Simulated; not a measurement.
Hs+, configuration [Rn] 5f14 6d5.75 7s1.25 (fractional occupations, a model configuration). Calculated with a radial shooting solver on a logarithmic mesh with Libxc functionals: scalar-relativistic Kohn-Sham, SCAN, spin-unpolarised, spherical densities, finite nucleus; meta-GGA in the generalised Kohn-Sham scheme; Fermi nuclear charge, rms radius 5.97 fm (estimated from 0.836 A^(1/3) + 0.57 fm).

Unscreened Slater integrals over Kohn-Sham orbitals (cm^-1).

F0(6d,6d): 100660
F2(6d,6d): 52974
F4(6d,6d): 35129
F0(6d,7s): 84813
G2(6d,7s): 31692
F0(6d,5f): 127310
F2(6d,5f): 36224
F4(6d,5f): 17772
G1(6d,5f): 13354
G3(6d,5f): 11450
G5(6d,5f): 9072.4
F0(6d,6p): 117860
F2(6d,6p): 56097
G1(6d,6p): 61849
G3(6d,6p): 38734
F0(7s,7s): 76437
F0(7s,5f): 97469
G3(7s,5f): 4394.9
F0(7s,6p): 92726
G1(7s,6p): 10891
F0(5f,5f): 247980
F2(5f,5f): 125570
F4(5f,5f): 83300
F6(5f,5f): 61725
F0(5f,6p): 177680
F2(5f,6p): 72309
G2(5f,6p): 37447
G4(5f,6p): 29195
F0(6p,6p): 151680
F2(6p,6p): 83229

Derived for the open shells (J is the average intra-shell exchange parameter used in DFT+U). 6d: Racah B = F2/49 - 5 F4/441 = 682.8 cm^-1, C = 35 F4/441 = 2788 cm^-1, C/B = 4.08, F4/F2 = 0.663, J = (F2 + F4)/14 = 6293 cm^-1.

The run behind this took 0.17 s (wall time) on one thread (processor not recorded).
